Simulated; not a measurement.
Reactions of CH5BO3 (`OBOCO`).

Program: an electronic-structure code. Geometries: PBE0-D4/def2-TZVP. ΔE: electronic, gas phase. CCSD(T)/CBS is the MP2 limit (def2-TZVPP, def2-QZVPP) plus CCSD(T) − MP2 in def2-TZVPP, frozen cores. This one scheme is used for every species, atoms too. Open shells (•) are unrestricted, without spin–orbit coupling. Spin–orbit coupling would lower the free atoms: a little for B, C, O. Each species was taken in one conformer, which may not be the lowest.

Q: Order these by ΔE at CCSD(T)/CBS, lowest first. (Best estimate.)
A. `OBOCO` → `OCB(O)O`
B. `OBOCO` + H₂ → `COBO` + H₂O
C. `OBOCO` + CH₄ → `CBOCO` + H₂O
D. `OBOCO` + `N[SiH3]` → `OBN[SiH3]` + `OCO`
E. `OBOCO` + H₂ → `BOCO` + H₂O
F. `OBOCO` + `CC(=N)S` → `CC(=N)SBO` + `OCO`
G. `OBOCO` → B• + C• + 5 H• + 3 O•

A: B (-78.1 kJ/mol), A (-63.9 kJ/mol), D (+8.3 kJ/mol), F (+60.9 kJ/mol), E (+110.7 kJ/mol), C (+126.1 kJ/mol), G (+4073.7 kJ/mol).

Largest T1 diagnostic: 0.014, for `CC(=N)SBO`.

Wall times of runs on species here: PBE0-D4/def2-TZVP vibrational analysis (9 runs), 0.15 s to 2.1 min each. They ran on 2 to 4 threads of various AMD EPYC, Arm Neoverse and Intel Xeon processors (where recorded). Some shared hosts; development build.
